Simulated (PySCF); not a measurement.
# Correlation energy of U²⁺ (uranium, charge +2)

[Rn] 5f4, one real determinant. Computed with PySCF 2.14 in cc-pVDZ-X2C, with scalar relativity by spin-free X2C-1e. Frozen: [Kr] 4d10 4f14; 30 electrons correlated.

MP2 pair energies summed by pair of shells (mhartree):

```
 pair   energy  share (%)
5d-5d  -149.90       20.4
5f-6p  -116.72       15.9
5d-6p  -113.00       15.4
6p-6p  -101.42       13.8
5d-5f   -83.62       11.4
5d-6s   -29.44        4.0
5f-5f   -28.32        3.8
5p-5d   -28.01        3.8
6s-6p   -27.60        3.7
5f-6s   -16.68        2.3
5p-5p    -9.26        1.3
5p-5f    -7.16        1.0
5p-6p    -6.69        0.9
5s-5d    -4.71        0.6
6s-6s    -4.43        0.6
5p-6s    -4.40        0.6
5s-5p    -2.41        0.3
5s-5f    -0.86        0.1
5s-6p    -0.67        0.1
5s-5s    -0.56        0.1
5s-6s    -0.22        0.0
```

Total MP2 correlation energy: -736.07 mhartree.

Same-spin part -284.75 and opposite-spin part -451.32 mhartree; SCS-MP2 scales them by 1/3 and 6/5 to -636.50 mhartree.

The reference is one real determinant that mixes LS terms of this configuration.

This basis was not built for core-valence correlation, so the inner-shell part is incomplete.
